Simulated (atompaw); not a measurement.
# PBEsol PAW (atompaw) dataset for Np, scalar-relativistic all-electron reference.

neptunium, PAW, made with atompaw 4.2.0.5 (PBEsol, scalar-relativistic). Core [Xe] 4f14 5d10, reference 5f4 6s2 6p6 6d1 7s2 7p0. Waves: 6s (bound); 7s (bound); 6p (bound); 7p (bound, empty); 6d (bound); 6d channel at 3.65 Ry; 5f (bound); 5f channel at 0.5 Ry. Local part: troulliermartins scheme with l = 4 at -0.5 Ry, radius 1.95 bohr. Core correction: smooth core density matched at 2.40 bohr. Augmentation charge: sinc compensation charge, radius 2.40 bohr; PAW radius 2.80 bohr; waves and projectors: bloechl.

- Cutoffs needed: 70 Ry and 90 Ry (the cutoffs (Ry, on a coarse ladder) from which the occupation-weighted sum of valence levels, in a spherical-Bessel basis at the reference potential, stays within 10 and 1 mRy of its value at 400 Ry)
- Ghost test: ghost state, extra bound levels that the all-electron valence spectrum of the same l lacks: s at -31.9 eV; a true bound ghost makes a file unfit for plane-wave use (spherical-Bessel basis up to 400 Ry, 20 bohr box)
- Lowest eigenvalue of the overlap operator: 0.05 (s channel)
- Overlap eigenvalues printed by atompaw (projector basis): 0.00354, 0.0309, 0.13, 0.691, 0.839, 1.45, 3.82, 7.11
- Warning: the pseudo core plus compensation charge is negative at some radii, so no UPF file was written
- Share of each valence orbital outside the PAW sphere: 6s 1 %, 7s 82 %, 6p 6 %, 7p 96 %, 6d 54 %, 5f 5 %

The atompaw run behind this took 14 s of wall time on one thread (processor not recorded).
